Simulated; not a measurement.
## Reading a saddle point

A first-order saddle point of C2H4ClI, closed shell, PBE0-D4/def2-TZVP, with one imaginary mode of 1600i cm⁻¹:

```tsv
atom	x (Å)	y (Å)	z (Å)
I1	-2.4952	0.7302	-0.2321
C2	0.0494	-0.8237	-0.2415
H3	-0.4421	-1.5499	0.3934
H4	0.0033	-0.9659	-1.3138
C5	0.6845	0.2750	0.3275
Cl6	1.7001	1.2889	-0.6475
H7	0.9704	0.2444	1.3749
H8	-0.4704	0.8009	0.3390
```

Computed with an electronic-structure code (basis: def2-TZVPP and def2-QZVPP); correlated methods freeze the cores. Filled d shells of the heavier atoms are correlated. Core potentials replace the inner electrons of the atoms past krypton. The def2 sets are not built for correlating such inner shells, so the correlated values are less sure here. Extrapolation: Hartree–Fock as exp(−7.88 √X), correlation as X^−2.97.

Q: Which contacts change along the imaginary mode, and what lies on either side? (A judgement: the text doesn't fix the answer.)

A: The calculation gives: The step is C₂H₄ClI (ClCCI) → C₂H₃Cl (C=CCl) + HI, with the molecules in contact on both sides. Shortening one way: I1–H8; lengthening the same way: I1–C2, C5–H8.
| pair | one side (Å) | saddle (Å) | other side (Å) |
| --- | --- | --- | --- |
| I1–H8 | 3.18 | 2.10 | 1.62 |
| I1–C2 | 2.14 | 2.98 | 4.05 |
| C5–H8 | 1.09 | 1.27 | 2.60 |

Q: Which side is lower, and how far does the saddle lie above each? (To be estimated.)

A: Computed: The side with I1–C2, C5–H8 short is lower by 92.0 kJ/mol; the saddle lies 267.1 kJ/mol above it and 175.1 kJ/mol above the other (CCSD(T) at an estimated basis limit (MP2 extrapolated from triple and quadruple zeta, plus CCSD(T) − MP2 in triple zeta); electronic energies).

T1 diagnostic: at most 0.032. The T1 diagnostic is large here, which may signal multireference character or strong orbital relaxation, so CCSD(T) is less sure.

For scale, one of the runs: CCSD(T)/def2-TZVPP, 210 basis functions, launched by `dft run in.yaml --threads 4 --pin off --events-out ev --progress --plain --max-ram 9574MiB`. Hardware: 4 CPU threads of an Intel Xeon 6975P-C, shared host. Wall time 32 s; peak host memory 3.6 GiB.
